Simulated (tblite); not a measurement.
Compound: C6H15O2P.
Geometry (GFN2-xTB, Å), atoms numbered from 1 in this order:
```
atom  x, y, z in Å
C1    -1.6690   -1.2373   -0.5288
C2    -0.9729    0.0937   -0.2668
C3    -1.6795    0.8436    0.8574
C4    -0.9101    0.9311   -1.5365
P5     0.7262   -0.3292    0.3821
C6     1.5922    1.2202    0.8367
O7     0.7099   -1.2969    1.4911
C8     1.7587   -1.0099   -1.0102
O9     2.9442   -1.4596   -0.4186
H10   -1.1933   -1.7676   -1.3525
H11   -1.6156   -1.8623    0.3606
H12   -2.7164   -1.0794   -0.7820
H13   -2.7397    0.9588    0.6363
H14   -1.5797    0.2860    1.7876
H15   -1.2487    1.8334    0.9970
H16   -0.3922    0.3957   -2.3296
H17   -1.9201    1.1534   -1.8786
H18   -0.3978    1.8744   -1.3616
H19    2.6364    0.9495    0.9911
H20    1.1819    1.5775    1.7786
H21    1.5239    1.9875    0.0734
H22    2.0269   -0.2485   -1.7430
H23    1.2274   -1.8309   -1.5144
H24    2.6957   -1.9634    0.3717
```

All values are computed: GFN2-xTB (tblite) harmonic vibrations without scaling, gas phase. Against measured fundamentals such values can be off by several per cent, at times by over 20. One conformer, not necessarily the lowest.

Harmonic wavenumbers (cm⁻¹): 41.2, 80.8, 133.5, 156.8, 181.9, 191.9, 201.0, 217.4, 237.4, 246.0, 268.7, 275.5, 297.5, 348.0, 392.4, 397.4, 429.9, 446.6, 608.4, 699.4, 733.5, 816.4, 840.5, 858.4, 862.1, 960.4, 967.7, 970.1, 1022.2, 1027.1, 1074.0, 1111.3, 1204.5, 1229.6, 1236.3, 1245.7, 1251.4, 1305.6, 1318.4, 1400.5, 1402.7, 1418.5, 1424.4, 1432.5, 1437.0, 1482.8, 1485.4, 1487.9, 1498.0, 1500.9, 1503.8, 2849.5, 2985.7, 2998.0, 3008.5, 3011.4, 3014.9, 3016.1, 3018.2, 3019.8, 3023.8, 3029.4, 3030.5, 3034.4, 3048.3, 3441.6.

A = 1966, B = 1023, C = 978.2 MHz; mass 150.081 u (most abundant isotopes); point group C1, symmetry number 1.

Question: Zero-point energy?

Answer: Half the sum of the wavenumbers: 44446 cm⁻¹ = 127.08 kcal/mol.

Question: Entropy at 200 K, 1 bar (ideal gas, RRHO, classical rotation)?

Answer: Translation 38.97, rotation 28.29, vibration 25.03: S = 92.3 cal/(mol K).

Question: And Cp and H(200 K) − H(0)?

Answer: Cp = 37.29 cal/(mol K), of which vibrations give 29.34 (their classical limit is 66 R = 131.2); H(200 K) − H(0) = 4.49 kcal/mol without the zero-point energy, 2.90 from vibrations.

Question: Blend soft modes into free rotors: weight 1/[1 + (100 cm⁻¹/ν̃)⁴] for the oscillator and the rest for a rotor with moment μB/(μ + B), μ = h/(8π²ν), B = 10⁻⁴⁴ kg m². What vibrational entropy results?

Answer: 23.87 cal/(mol K) in place of 25.03, which changes −T·S at 200 K by +0.23 kcal/mol.

Question: What must be added to the electronic energy to get the Gibbs energy at 200 K and 1 bar?

Answer: ZPE + [H(200 K) − H(0)] − T·S = 127.08 + 4.49 − 18.46 = 113.11 kcal/mol.

Question: How do the functions run with temperature in this model?

Answer: 
```csv
T (K),S (cal/(mol K)),Cp (cal/(mol K)),H − H(0) (kcal/mol),G − H(0) (kcal/mol),ln q(vib)
100,71.5,23.1,1.41,-5.74,1.83
300,109.6,49.0,8.80,-24.09,8.94
500,139.9,70.5,20.83,-49.11,15.92
800,178.2,92.4,45.53,-97.02,25.63
1000,199.9,102.3,65.05,-134.87,31.59
```

q(vib) and H(0) count from the zero-point level.

Question: Which modes carry the vibrational entropy at 200 K?

Answer: 41.2 cm⁻¹: 4.41; 80.8 cm⁻¹: 3.09; 133.5 cm⁻¹: 2.14; 156.8 cm⁻¹: 1.85; 181.9 cm⁻¹: 1.59; 191.9 cm⁻¹: 1.50 cal/(mol K); the other 60 give 10.45 together.

Hindered rotation and anharmonicity are outside this model. Other conformers, if any are populated, would add a mixing term that is left out. The structure is chiral; the term R ln 2 for an equal mix with its mirror image is left out.

Run time: the GFN2-xTB harmonic vibrations run behind this (24 atoms in its input) took 0.9 s (wall time) on one thread of Intel Xeon 6975P-C. The host was shared, so the time is rough.
